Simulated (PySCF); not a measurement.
Compound: C6H9F3O3.
Atom-mapped SMILES: `[CH3:1][C@@H:2]([O:3][C@H:4]([CH3:5])[C:6]([F:7])([F:8])[F:9])[C:10](=[O:11])[OH:12]` (hydrogens: H13, H14, H15 on C1; H16 on C2; H17 on C4; H18, H19, H20 on C5; H21 on O12)

Geometry (PBE0-D3(BJ)/def2-SVP, Å), atoms numbered from 1 in this order:
```
atom  x, y, z in Å
C1     1.9767    0.1677    1.6768
C2     1.0546   -0.4162    0.6259
O3     0.1010    0.5535    0.2844
C4    -1.1163    0.1134   -0.2518
C5    -1.5846    1.1163   -1.2811
C6    -2.1272   -0.0484    0.8787
F7    -3.2908   -0.5114    0.4088
F8    -2.3679    1.0999    1.5054
F9    -1.6890   -0.9212    1.7966
C10    1.8582   -0.9098   -0.5725
O11    2.8522   -1.5775   -0.4734
O12    1.3313   -0.5578   -1.7506
H13    2.4082    1.1108    1.3111
H14    1.4076    0.3750    2.5926
H15    2.7893   -0.5361    1.8968
H16    0.5682   -1.3191    1.0416
H17   -1.0163   -0.8832   -0.7179
H18   -1.6645    2.1105   -0.8197
H19   -0.8448    1.1586   -2.0902
H20   -2.5621    0.8327   -1.6940
H21    1.9038   -0.9466   -2.4307
```

Jobs on this species (21 atoms, 96 electrons) with PySCF (density fitting). Hardware of each: one thread of an Arm Neoverse V1, no GPU (shared host). The host was shared with other jobs, so the times are rough.

| level and settings | work | basis functions | SCF cycles | wall time |
| --- | --- | --- | --- | --- |
| PBE0/pcSseg-1, IEF-PCM methanol | shieldings | 249 | ? | ? |
| PBE0-D3(BJ)/def2-SVP, grid level 1 | geometry optimisation from a GFN2-xTB start | 213 | 43 | 3.0 min |
| PBE0/pcSseg-1, IEF-PCM dichloromethane | shieldings, charges and field gradients | 249 | 14 | 66 s |

Task: Fill in the missing figures.

Result: 
- PBE0/pcSseg-1, IEF-PCM methanol; shieldings: 65 s, 14 SCF cycles

Task: What do all jobs in the table cost together?

Result: About 5.2 min; the longest takes about 58 % of that, and about 2.8 times as long as the shortest.
